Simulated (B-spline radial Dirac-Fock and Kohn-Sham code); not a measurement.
Characteristic X-ray lines: Es⁶⁸⁺

System: Es⁶⁸⁺, configuration [Ar] 3d10 4s2 4p1.

Model: Dirac-Fock ΔSCF + Breit + QED. Program: a radial atomic solver. A line energy is the difference of two single-hole energies; the list is a selection of electric-dipole transitions between resolved j subshells. The model has no electron correlation.

```csv
line,energy (keV),wavelength (Å)
Kβ1 (K-M3),133.514,0.092863
Kβ3 (K-M2),132.150,0.093821
Kα1 (K-L3),118.113,0.10497
Kα2 (K-L2),112.604,0.11011
Lγ5 (L2-N1),24.864,0.49865
Lβ3 (L1-M3),21.818,0.56828
Lβ1 (L2-M4),21.495,0.57680
Lβ4 (L1-M2),20.454,0.60615
Lβ6 (L3-N1),19.355,0.64058
Lη (L2-M1),19.145,0.64761
Lα1 (L3-M5),16.252,0.76290
Lα2 (L3-M4),15.986,0.77557
Lℓ (L3-M1),13.636,0.90924
```

Values without a named source are computed, but for edge energies of neutral atoms, which are taken from tables.
